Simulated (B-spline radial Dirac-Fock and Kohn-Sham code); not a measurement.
**Scattering functions of Hs⁸⁴⁺**

System: Hs⁸⁴⁺, [Ar] 3d6 (predicted ground configuration).

These are calculated numbers from a B-spline atomic structure program; the model is relativistic Hartree-Fock (Dirac-Fock) wave functions, averaged over the configuration. f₀ is the Fourier transform of the spherical electron density, S the Waller-Hartree incoherent function, and s = sin θ/λ.

```
s (Å⁻¹)      f₀       S
      0  24.000   0.000
   0.05  23.996   0.004
    0.1  23.984   0.015
   0.15  23.963   0.034
    0.2  23.935   0.061
   0.25  23.899   0.095
    0.3  23.854   0.136
   0.35  23.802   0.185
    0.4  23.742   0.241
   0.45  23.674   0.304
    0.5  23.599   0.374
    0.6  23.425   0.535
    0.7  23.223   0.721
    0.8  22.992   0.933
    0.9  22.734   1.167
      1  22.451   1.423
    1.1  22.145   1.699
    1.2  21.816   1.992
    1.4  21.098   2.623
    1.6  20.312   3.303
    1.8  19.474   4.014
      2  18.599   4.745
    2.5  16.342   6.576
      3  14.144   8.312
    3.5  12.156   9.884
      4  10.459  11.272
      5   8.002  13.545
      6   6.552  15.284
```

f₀ starts at the number of electrons, 24, and has fallen to half at s ≈ 3.55 Å⁻¹. The sum of ⟨r²⟩ over the electrons is 0.2204 bohr².
